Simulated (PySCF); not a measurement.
## Level dependence for `InChI=1S/C7H4FIO/c8-7(10)5-3-1-2-4-6(5)9/h1-4H`

Geometry (Å), atoms numbered from 1 in this order:
```xyz
14

O     3.1902    0.3497    0.2756
C     2.3068   -0.3854   -0.0097
F     2.5855   -1.6390   -0.4096
C     0.8462   -0.1325   -0.0002
C    -0.0159   -1.1802   -0.3677
C    -1.3932   -1.0134   -0.3797
C    -1.9360    0.2188   -0.0220
C    -1.1036    1.2718    0.3455
C     0.2839    1.1084    0.3617
I     1.3892    2.7983    0.9424
H     0.4227   -2.1382   -0.6458
H    -2.0413   -1.8432   -0.6680
H    -3.0182    0.3690   -0.0266
H    -1.5336    2.2351    0.6244
```

Two-component X2C with spin–orbit coupling, PySCF, PBE0-D3(BJ)/def2-SVP geometry. At PBE/pcSseg-1 (x2c-TZVPall-2c with free s on I), spin–orbit X2C: σ(I, atom 10), ppm = 4260; σ(C9), ppm = 73.4; Vzz(I, atom 10), au = 12.665.

Task: How do these values move with PBE0/pcJ-1 (dyall-v2z on I), spin–orbit X2C; B3LYP/pcJ-1 (dyall-v2z on I), spin–orbit X2C; BHandHLYP/pcJ-1 (dyall-v2z on I), spin–orbit X2C; KT2/pcJ-1 (dyall-v2z on I), spin–orbit X2C; PBE/pcJ-1 (dyall-v2z on I), spin–orbit X2C?

Result: 
```tsv
level	σ(I, atom 10), ppm	σ(C9), ppm	Vzz(I, atom 10), au	basis functions
PBE0/pcJ-1 (dyall-v2z on I), spin–orbit X2C	4486	78.2	13.210	404
B3LYP/pcJ-1 (dyall-v2z on I), spin–orbit X2C	4348	72.3	13.351	404
BHandHLYP/pcJ-1 (dyall-v2z on I), spin–orbit X2C	4574	81.1	13.830	404
KT2/pcJ-1 (dyall-v2z on I), spin–orbit X2C	4379	88.5	12.390	404
PBE/pcJ-1 (dyall-v2z on I), spin–orbit X2C	4278	71.4	12.729	404
```

σ(I, atom 10), ppm: from 4260 (PBE/pcSseg-1 (x2c-TZVPall-2c with free s on I), spin–orbit X2C) to 4574 (BHandHLYP/pcJ-1 (dyall-v2z on I), spin–orbit X2C). σ(C9), ppm: from 71.4 (PBE/pcJ-1 (dyall-v2z on I), spin–orbit X2C) to 88.5 (KT2/pcJ-1 (dyall-v2z on I), spin–orbit X2C). Vzz(I, atom 10), au: from 12.390 (KT2/pcJ-1 (dyall-v2z on I), spin–orbit X2C) to 13.830 (BHandHLYP/pcJ-1 (dyall-v2z on I), spin–orbit X2C).

Time and hardware: 6 timed runs behind this (inputs of 14 atoms) took 1.8 to 7.6 min of wall time each (median 4.8 min), on one thread of various AMD EPYC, Arm Neoverse and Intel Xeon processors. Of these: KT2/pcJ-1 I:dyall-v2z NMR shielding, 1.8 min; PBE/pcJ-1 I:dyall-v2z NMR shielding, 2.8 min; B3LYP/pcJ-1 I:dyall-v2z NMR shielding, 6.7 min; PBE0/pcJ-1 I:dyall-v2z NMR shielding, 7.1 min; BHandHLYP/pcJ-1 I:dyall-v2z NMR shielding, 7.6 min. Each time covers all that its run computed. The hosts were shared with other jobs, which can slow a run.
